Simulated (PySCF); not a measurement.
Molecule: SMILES F/C(Cl)=C1\C[C@H]1Br, C4H3BrClF.

Geometry (Å), atoms numbered from 1 in this order:
```xyz
10

F     2.136    1.430   -0.662
C     1.391    0.327   -0.812
Cl    1.987   -0.716   -2.045
C     0.341    0.088   -0.067
C    -0.617    0.517    0.962
C    -0.789   -0.786    0.225
Br   -2.209   -0.948   -1.078
H    -1.279    1.338    0.724
H    -0.317    0.485    2.001
H    -0.635   -1.731    0.729
```

Frames of a GFN2-xTB Langevin trajectory at 200 K; GIAO PBE0/pcSseg-1 shieldings in PySCF, gas phase, non-relativistic; equivalent atoms averaged within each frame.

Scale: ¹⁹F (σref 170.95) against CFCl3; ¹³C (σref 186.93), ¹H (σref 31.72) against TMS; ³⁵Cl (σref 949.78) against HCl; ⁷⁹Br (σref 2622.05) against HBr (reference shieldings calculated alike). The references are static minima.

Q: How do the shifts (ppm) fluctuate along the trajectory?

A: 
```
         time (fs)     F1     C2     C4    C6    C5  Cl3  Br7   H10    H9    H8
               250  -72.1  160.6  107.9  40.5  24.3  312  534  4.70  2.02  1.81
               425  -61.0  162.2  107.1  35.2  20.6  285  621  3.46  1.60  2.31
               625  -39.4  162.4  105.2  36.7  20.3  311  457  4.16  0.98  2.24
               800  -73.4  159.9  109.0  35.5  23.0  327  589  4.63  2.25  2.07
              1000  -65.9  162.4  109.0  41.5  27.1  281  624  3.65  2.56  2.81
    mean of frames  -62.4  161.5  107.7  37.9  23.0  303  565  4.12  1.88  2.25
standard deviation   13.8    1.2    1.6   3.0   2.8   20   70  0.56  0.61  0.37
```

5 frames give an uncertainty of the mean of about the standard deviation over 2.2 at best, since frames this close in time may not be independent; classical motion lacks zero-point vibration, and the reference would need the same averaging.

Timing: 5 timed runs behind this (PBE0/pcSseg-1 NMR shielding; inputs of 10 atoms) took 28 to 38 s of wall time each (median 29 s), on one thread of Arm Neoverse N1. The hosts were shared with other jobs.
